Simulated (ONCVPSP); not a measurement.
## Plane-wave convergence, ONCV potential for curium (Cm)

- Element: Cm (Z = 96)
- Generator: ONCVPSP 4.0.1
- Type: optimised norm-conserving Vanderbilt (ONCV)
- Functional: PBE
- Relativity: scalar-relativistic
- Frozen core: [Xe] 4f14 5d10 6s2
- Valence charge: 16
- Reference configuration: 5f7 6p6 6d1 7s2
- Partial waves: 7s: rc 2.75 bohr, ncon 4, nbas 7, qcut 2 1/bohr, 2 projectors, debl 1 Ha; 6p: rc 1.85 bohr, ncon 3, nbas 7, qcut 3.7 1/bohr, 2 projectors, debl 3.5 Ha; 6d: rc 3.45 bohr, ncon 5, nbas 9, qcut 3.6 1/bohr, 2 projectors, debl 0.5 Ha; 5f: rc 1.60 bohr, ncon 4, nbas 8, qcut 12.5 1/bohr, 1 projector
- Local potential: polynomial inside 1.50 bohr (lpopt 5, dvloc0 0 Ha)
- Core correction: Teter function fitted to the true core (icmod 2), fcfact 0.45

Q: For each optimised wave give the share of its norm inside rc, the residual kinetic energy above qcut (Ha) and the cutoffs (Ha) for errors of 10, 1, 0.1 and 0.01 mHa per electron.

A:

```json
{"wave": "7s", "norm inside rc": "0.203", "residual KE": "1.2e-03", "10 mHa": "1.2", "1 mHa": "2.4", "0.1 mHa": "13.8", "0.01 mHa": "17.7"}
{"wave": "s projector 2", "norm inside rc": "0.271", "residual KE": "7.7e-02", "10 mHa": "9.2", "1 mHa": "21.1", "0.1 mHa": "24.3", "0.01 mHa": "33.5"}
{"wave": "6p", "norm inside rc": "0.664", "residual KE": "4.1e-03", "10 mHa": "4.3", "1 mHa": "36.5", "0.1 mHa": "64.5", "0.01 mHa": "not reached"}
{"wave": "p projector 2", "norm inside rc": "0.097", "residual KE": "2.0e-02", "10 mHa": "9.3", "1 mHa": "32.6", "0.1 mHa": "59.7", "0.01 mHa": "81.8"}
{"wave": "6d", "norm inside rc": "0.652", "residual KE": "5.9e-05", "10 mHa": "3.8", "1 mHa": "5.0", "0.1 mHa": "6.3", "0.01 mHa": "14.6"}
{"wave": "d projector 2", "norm inside rc": "0.269", "residual KE": "1.3e-04", "10 mHa": "4.3", "1 mHa": "5.5", "0.1 mHa": "7.0", "0.01 mHa": "10.5"}
{"wave": "5f", "norm inside rc": "0.797", "residual KE": "2.0e-08", "10 mHa": "44.6", "1 mHa": "53.1", "0.1 mHa": "60.4", "0.01 mHa": "66.4"}
```

The occupied waves need 53 Ha and 64 Ha for 1 and 0.1 mHa. Note: ghosts flagged at negative energy: s at -94.6 eV; GHOST(+) flagged for s at 27.3 eV, p at 144.4 eV, d at 246.7 eV. A true bound ghost makes a file unfit for plane-wave use. 1 of 4 tests not solved or not reliable.

Timing: the ONCVPSP run behind this took 5.4 s (wall time) on one thread (processor not recorded).
